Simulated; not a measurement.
Total energies of Pd(edt)2 (C₄H₄PdS₄) from the program at PBE-D4/def2-TZVP, gas phase (1 Eh = 27.2114 eV = 2625.5 kJ/mol). The reference geometry is relaxed at r2SCAN-D4/def2-SVP.

```xyz
13

Pd    0.000    0.000    0.000
S    -0.015   -1.417    1.790
C     1.444   -1.040    2.583
C     2.314   -0.077    2.115
S     2.010    0.824    0.703
H     1.670   -1.603    3.497
H     3.247    0.142    2.650
S     0.016    1.417   -1.791
C    -1.444    1.040   -2.583
C    -2.314    0.077   -2.115
S    -2.010   -0.824   -0.703
H    -1.670    1.603   -3.497
H    -3.247   -0.142   -2.650
```

```tsv
state	geometry	energy (Eh)
charge 0 singlet	reference	-1874.90764
charge 1 doublet	reference	-1874.62281
charge 0 triplet	relaxed at r2SCAN-D4/def2-SVP	-1874.88217
free Pd atom (singlet)	–	-127.88071
free S atom (triplet)	–	-397.93833
free C atom (triplet)	–	-37.79597
free H atom (doublet)	–	-0.49962
```

In the def2 sets Pd takes a core potential; there is no spin–orbit coupling.

Task: Work out the vertical ionisation energy to the doublet.

Result: E(charge 1 doublet) − E(charge 0 singlet) = -1874.62281 − (-1874.90764) = 0.28483 Eh = 7.75 eV. For comparison, −ε of the highest occupied level is 5.54 eV at this level, 2.21 eV less.

Task: Which of the charge 0 states is lowest, and how far above it are the others?

Result: The singlet. triplet: -1874.88217 − (-1874.90764) = 0.02547 Eh = 66.9 kJ/mol.

Task: What is the binding energy per atom against free atoms?

Result: Atoms: 1 × (-127.88071) + 4 × (-397.93833) + 4 × (-37.79597) + 4 × (-0.49962) = -1872.81639 Eh. Binding: -1872.81639 − (-1874.90764) = 2.09125 Eh = 56.91 eV, or 4.38 eV for each of 13 atoms (no zero-point energy, no counterpoise term).

Cost: 3 timed runs behind this (PBE-D4/def2-TZVP single point; inputs of 13 atoms) took 12 to 21 s of wall time each, on 4 threads of Intel Xeon at 2.5 GHz. Launch command: `dft run in.yaml --threads 4 --pin off --events-out ev --progress --plain --max-ram 4787MiB`. The hosts were shared, and the program was a development build.
